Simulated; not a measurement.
Species: the radium ion Ra14+. Configuration: [Xe] 4f14 5d6.

Method: Dirac Kohn-Sham, PBE, spin-unpolarised, spherical densities, finite nucleus; open shells fill j = l - 1/2 first; Fermi nuclear charge, rms radius 5.7211 fm; computed with a radial shooting solver on a logarithmic mesh with Libxc functionals.

Energy parts (Ry):
| part | energy |
|---|---|
| total | -49958.1544 |
| kinetic | 59797.3499 |
| electron-nucleus | -126385.1650 |
| Hartree | 17494.6732 |
| exchange-correlation | -865.0124 |

Orbitals (lengths in bohr, moments of r in powers of bohr; r(90%) holds 90 % of the orbital's charge):
| orbital | occ. | eigenvalue (Ry) | r(90%) |
|---|---|---|---|
| 1s1/2 | 2 | -7654.977 | 0.0269 |
| 2s1/2 | 2 | -1420.455 | 0.0953 |
| 2p1/2 | 2 | -1369.411 | 0.0829 |
| 2p3/2 | 4 | -1143.382 | 0.0957 |
| 3s1/2 | 2 | -365.8561 | 0.232 |
| 3p1/2 | 2 | -342.4607 | 0.224 |
| 3p3/2 | 4 | -290.9866 | 0.248 |
| 3d3/2 | 4 | -252.9669 | 0.222 |
| 3d5/2 | 6 | -242.2866 | 0.229 |
| 4s1/2 | 2 | -103.1616 | 0.492 |
| 4p1/2 | 2 | -92.71993 | 0.497 |
| 4p3/2 | 4 | -79.57702 | 0.546 |
| 4d3/2 | 4 | -62.66833 | 0.559 |
| 4d5/2 | 6 | -60.21954 | 0.574 |
| 4f5/2 | 6 | -38.07915 | 0.596 |
| 4f7/2 | 8 | -37.46583 | 0.603 |
| 5s1/2 | 2 | -34.81908 | 1.01 |
| 5p1/2 | 2 | -30.82541 | 1.06 |
| 5p3/2 | 4 | -27.70221 | 1.15 |
| 5d3/2 | 4 | -21.64901 | 1.28 |
| 5d5/2 | 2 | -21.14225 | 1.31 |

The highest occupied level is 5d5/2 at -287.65 eV. The density falls to 0.001 e/bohr^3 at r = 2.06 bohr. For comparison, the ionisation energy in NIST's Atomic Spectra Database is 299 eV (theoretical). In exact Kohn-Sham theory the highest level is minus the ionisation energy, but local and semilocal functionals leave it too shallow, through self-interaction and a potential that decays too fast; potentials with the right tail come closer.

Beside tabulated values, note that spin-unpolarised runs miss the spin-polarisation part of the exchange energy of open shells.

The run behind this took 0.22 s of wall time on one thread (processor not recorded).
